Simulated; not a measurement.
(1) Predict a relaxed structure of fac-Cr(CNMe)3(CO)3 (C₉H₉CrN₃O₃), charge 0, singlet, at r2SCAN-D4/def2-SVP.

## Answers

(1) 
```xyz
25

C    -1.340   -0.660    0.535
C    -3.870   -0.222    0.834
C     2.354   -1.498    0.178
C     1.010    0.657    1.041
C     1.746    2.920    2.051
C     0.079   -2.777   -0.306
C     0.528   -0.390   -1.448
C     0.587    0.419   -3.903
C     0.542   -1.763    2.100
Cr    0.541   -1.096    0.358
N    -2.490   -0.413    0.652
N     1.311    1.716    1.472
N     0.530    0.022   -2.556
O     3.479   -1.749    0.066
O    -0.206   -3.822   -0.718
O     0.543   -2.177    3.182
H    -4.136   -0.312    1.900
H    -4.444   -0.976    0.270
H    -4.176    0.778    0.485
H     2.805    3.107    1.808
H     1.645    2.881    3.148
H     1.150    3.770    1.680
H     0.142   -0.352   -4.554
H     1.633    0.574   -4.217
H     0.037    1.361   -4.057
```
The metal has 6 neighbours: C 1.94 Å, C 1.87 Å, C 1.94 Å, C 1.87 Å, C 1.94 Å, C 1.87 Å. This is one stationary point.

The restricted singlet is unstable towards broken spin symmetry in Hartree–Fock (as tested in another run); at r2SCAN-D4/def2-SVP this wasn't settled. Another isomer (singlet) lies 1.13 eV lower at PBE0-D4/def2-TZVP; other spin states weren't run for this one.

The r2SCAN-D4/def2-SVP relaxation behind this (25 atoms in its input) took 38 s on one NVIDIA H100 GPU, with 2 threads of AMD EPYC 7R13. Command: `dft run in.yaml --threads 2 --pin off --events-out ev --progress --plain --max-ram 22528MiB --backend cuda --devices 0, --max-vram 18GiB`. The host and GPU were shared, so the time is rough. The program was a development build.
